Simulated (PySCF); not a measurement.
Acid–base and redox partners of c1ccncc1. All species are isolated molecules in the gas phase. One relaxed conformer stands for each flexible species; it need not be the lowest. Strings in code marks are SMILES.

Computed with B3LYP-D3(BJ)/def2-TZVP // PBE0-D4/def2-TZVP in PySCF. B3LYP has the VWN-RPA correlation part, as in Gaussian. Delta-SCF ions had no search for a lower state. 

| species | vertical electron affinity (Delta-SCF) (eV) | LUMO (eV) | HOMO–LUMO gap (eV) | adiabatic ionisation energy (no zero-point term) (eV) |
|---|---|---|---|---|
| proton added at C1 (`[CH+]1C=NC=CC1` (not the most basic site)) | 7.46 | -9.64 | 3.38 | 14.88 |
| proton added at C2 (`C1C[CH+]C=CN=1` (not the most basic site)) | 7.01 | -9.17 | 3.81 | 14.92 |
| proton added at C3 (`C1=CC[N+]C=C1` (not the most basic site)) | 7.25 | -9.42 | 3.60 | 14.86 |
| proton added at N4 (`c1cc[nH+]cc1`) | 4.98 | -7.18 | 6.03 | 15.34 |
